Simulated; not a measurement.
Pb III, configuration [Hg].

Method: Dirac Kohn-Sham, PBE, spin-unpolarised, spherical densities, finite nucleus; Fermi nuclear charge, rms radius 5.5012 fm; computed with a radial shooting solver on a logarithmic mesh with Libxc functionals.

Energy parts (hartree):
part                       energy
total                 -20921.8934
kinetic                24327.9441
electron-nucleus      -52883.0391
Hartree                 8022.9061
exchange-correlation    -389.7046

Orbitals (lengths in bohr, moments of r in powers of bohr; r(90%) holds 90 % of the orbital's charge):
orbital  occ.  eigenvalue (hartree)  r(90%)      <r>   <1/r>
1s1/2       2             -3231.525  0.0294  0.01606   101.2
2s1/2       2             -578.0432   0.105  0.06692   25.04
2p1/2       2             -555.3865  0.0918  0.05488   25.01
2p3/2       4             -474.9322   0.104  0.06380   19.97
3s1/2       2             -139.2143   0.256   0.1740   9.185
3p1/2       2             -128.9311   0.248   0.1644   9.099
3p3/2       4             -110.9809   0.270   0.1807   7.780
3d3/2       4             -93.98452   0.244   0.1570   7.680
3d5/2       6             -90.16414   0.251   0.1619   7.387
4s1/2       2             -31.99263   0.551   0.3842   3.901
4p1/2       2             -27.53070   0.559   0.3853   3.792
4p3/2       4             -23.13698   0.608   0.4198   3.336
4d3/2       4             -15.84628   0.633   0.4246   3.139
4d5/2       6             -15.02609   0.648   0.4356   3.036
5s1/2       2              -5.89507    1.22   0.8546   1.619
4f5/2       6              -5.58948   0.716   0.4508   2.696
4f7/2       8              -5.40458   0.726   0.4571   2.656
5p1/2       2              -4.37187    1.32   0.9130   1.496
5p3/2       4              -3.55128    1.45    1.005   1.328
5d3/2       4              -1.44836    1.91    1.267   1.038
5d5/2       6              -1.35232    1.99    1.312  0.9987
6s1/2       2              -1.00763    3.15    2.178  0.5894

The highest occupied level is 6s1/2 at -27.419 eV. For comparison, the ionisation energy in NIST's Atomic Spectra Database is 31.937 eV (measured). In exact Kohn-Sham theory the highest level is minus the ionisation energy, but local and semilocal functionals leave it too shallow, through self-interaction and a potential that decays too fast; potentials with the right tail come closer. Summed over all electrons, <r^2> = 45.85 bohr^2, which gives a Langevin (diamagnetic) susceptibility term of -36.3 x 10^-6 cm^3/mol. The density falls to 0.001 e/bohr^3 at r = 3.68 bohr.

Time and hardware: the run behind this took 0.15 s of wall time on one thread (processor not recorded).
